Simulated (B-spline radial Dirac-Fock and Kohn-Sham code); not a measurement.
## X-ray scattering factor of Ti⁷⁺

System: Ti⁷⁺, [Ne] 3s2 3p3.

Model: Dirac-Fock densities. Program: a radial finite-basis atomic code. f₀ is the Fourier transform of the spherical electron density, S the Waller-Hartree incoherent function, and s = sin θ/λ. The electron scattering factor follows from the Mott-Bethe formula f_e = 0.023934 Å⁻¹·(Z − f₀)/s².

| s (Å⁻¹) | f₀ | S | f_e (Å) |
| --- | --- | --- | --- |
| 0 | 15.000 | 0.000 | – |
| 0.09 | 14.658 | 0.429 | 21.694 |
| 0.11 | 14.495 | 0.629 | 14.845 |
| 0.13 | 14.305 | 0.859 | 10.898 |
| 0.15 | 14.089 | 1.114 | 8.415 |
| 0.17 | 13.851 | 1.391 | 6.748 |
| 0.2 | 13.459 | 1.833 | 5.110 |
| 0.23 | 13.034 | 2.297 | 4.057 |
| 0.27 | 12.433 | 2.922 | 3.141 |
| 0.31 | 11.815 | 3.531 | 2.537 |
| 0.37 | 10.899 | 4.378 | 1.941 |
| 0.43 | 10.043 | 5.120 | 1.548 |
| 0.5 | 9.160 | 5.857 | 1.229 |
| 0.58 | 8.321 | 6.559 | 0.973 |
| 0.67 | 7.573 | 7.227 | 0.769 |
| 0.79 | 6.802 | 8.002 | 0.583 |
| 0.91 | 6.174 | 8.702 | 0.457 |
| 1.07 | 5.421 | 9.551 | 0.347 |
| 1.24 | 4.666 | 10.351 | 0.270 |
| 1.45 | 3.815 | 11.180 | 0.207 |
| 1.69 | 3.012 | 11.918 | 0.159 |
| 1.96 | 2.353 | 12.521 | 0.122 |
| 2.29 | 1.840 | 13.026 | 0.092 |

f₀ starts at the number of electrons, 15, and has fallen to half at s ≈ 0.68 Å⁻¹. The sum of ⟨r²⟩ over the electrons is 5.867 bohr². For an ion f_e diverges as s goes to zero, because of the net charge.

Values without a named source are computed, but for edge energies of neutral atoms, which are taken from tables.
